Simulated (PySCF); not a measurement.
C10H7O (charge -1).
Bonds: O1–C2, C2–C3 (aromatic), C3–C4 (aromatic), C4–C5 (aromatic), C5–C6 (aromatic), C6–C7 (aromatic), C7–C8 (aromatic), C8–C9 (aromatic), C9–C10 (aromatic), C10–C11 (aromatic), C2–C11 (aromatic), C5–C10 (aromatic). Hydrogens: H12 on C3; H13 on C4; H14 on C6; H15 on C7; H16 on C8; H17 on C9; H18 on C11.
Bond orders are those of one Lewis drawing.

Computed by this run: PBE0-D3(BJ)/def2-SVP geometry optimisation, gas phase in PySCF 2.14.0; density fitting, grid level 1; the optimiser is geomeTRIC in internal coordinates, started from a GFN2-xTB structure with every atom displaced at random (about 0.01 Å).

At the end of the run (lengths in Å): C3–C4 1.366, O1–C2 1.248, C8–C9 1.377, C4–C5 1.426, C6–C7 1.384, C5–C10 1.444, C7–C8 1.415, C2–C3–C4 123.6°, O1–C2–C3 121.3°, C5–C6–C7 122.0°, C3–C4–C5 121.6°, H18–C11–C2–O1 0°, H12–C3–C2–O1 0°.

Problem. These geometries were met on the way; a selection of coordinates is given. Order them by energy above the end point, lowest first.
A. C3–C4 1.375, O1–C2 1.247, C8–C9 1.377, C4–C5 1.424, C6–C7 1.384, C5–C10 1.444, C7–C8 1.413, C2–C3–C4 123.2°, O1–C2–C3 120.4°, C5–C6–C7 122.1°, C3–C4–C5 121.5°, H18–C11–C2–O1 10°, H12–C3–C2–O1 -10°
B. C3–C4 1.365, O1–C2 1.248, C8–C9 1.377, C4–C5 1.426, C6–C7 1.384, C5–C10 1.444, C7–C8 1.415, C2–C3–C4 124.1°, O1–C2–C3 121.4°, C5–C6–C7 121.7°, C3–C4–C5 121.0°, H18–C11–C2–O1 2°, H12–C3–C2–O1 -2°
C. C3–C4 1.368, O1–C2 1.249, C8–C9 1.377, C4–C5 1.425, C6–C7 1.384, C5–C10 1.445, C7–C8 1.415, C2–C3–C4 124.2°, O1–C2–C3 122.8°, C5–C6–C7 121.6°, C3–C4–C5 121.0°, H18–C11–C2–O1 -1°, H12–C3–C2–O1 -1°
D. C3–C4 1.317, O1–C2 1.289, C8–C9 1.350, C4–C5 1.452, C6–C7 1.364, C5–C10 1.424, C7–C8 1.396, C2–C3–C4 125.1°, O1–C2–C3 122.0°, C5–C6–C7 120.6°, C3–C4–C5 120.2°, H18–C11–C2–O1 -1°, H12–C3–C2–O1 -1°

Solution. B (0.007 eV), C (0.028 eV), A (0.079 eV), D (0.245 eV).

| step | E above end (eV) | rms distance from the end, all atoms (Å) | largest force (eV/Å) | rms shift of all bonds from the end (Å) |
| --- | --- | --- | --- | --- |
| 4 | 0.007 | 0.008 | 0.427 | 0.000 |
| 2 | 0.028 | 0.047 | 0.762 | 0.001 |
| 1 | 0.079 | 0.096 | 0.933 | 0.003 |
| 0 | 0.245 | 0.032 | 3.615 | 0.021 |

Rows stand in the order of the answer.

The PBE0-D3(BJ)/def2-SVP geometry optimisation behind this (18 atoms in its input) took 1.7 min on 2 threads of AMD EPYC 7R43, with a peak memory of 0.88 GiB. The host was shared with other jobs.
